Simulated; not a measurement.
Reactions of BFH5NSi (`N[SiH2]BF`).

Program: an electronic-structure code. Geometries: PBE0-D4/def2-TZVP. ΔE: electronic, gas phase. CCSD(T)/CBS is the MP2 limit (def2-TZVPP, def2-QZVPP) plus CCSD(T) − MP2 in def2-TZVPP, frozen cores. This one scheme is used for every species, atoms too. No spin–orbit coupling; open shells (•) take unrestricted orbitals. Spin–orbit coupling would lower the free atoms: a little for B, F, Si. Each species was taken in one conformer, which may not be the lowest.

```json
{"reaction": "`N[SiH2]BF` + `C[SiH2]O` → `C[SiH2]O[SiH2]N` + `BF`", "CCSD(T)/CBS(def2) (eV)": "?"}
{"reaction": "`N[SiH2]BF` → B• + F• + 5 H• + N• + Si•", "CCSD(T)/CBS(def2) (eV)": "32.12"}
{"reaction": "`N[SiH2]BF` + `NCN` → `NCN[SiH2]N` + `BF`", "CCSD(T)/CBS(def2) (eV)": "-1.01"}
{"reaction": "`N[SiH2]BF` + `N=C(F)S` → `N=C(F)S[SiH2]N` + `BF`", "CCSD(T)/CBS(def2) (eV)": "-1.06"}
```

(1) Fill in the missing values. (Estimate.)

Largest T1 diagnostic: 0.014, for `N=C(F)S`.

Answers

(1) The program gave: `N[SiH2]BF` + `C[SiH2]O` → `C[SiH2]O[SiH2]N` + `BF`: -1.70 eV.

Wall-clock times of runs on species here (4 to 14 atoms): PBE0-D4/def2-TZVPP single point (8 runs), 0.3 to 5.5 s each; PBE0-D4/def2-TZVP vibrational analysis (6 runs), 2.1 s to 6.3 min each. They ran on 2 to 4 threads of various AMD EPYC and Arm Neoverse processors (where recorded). Some hosts were shared, and the program was a development build.
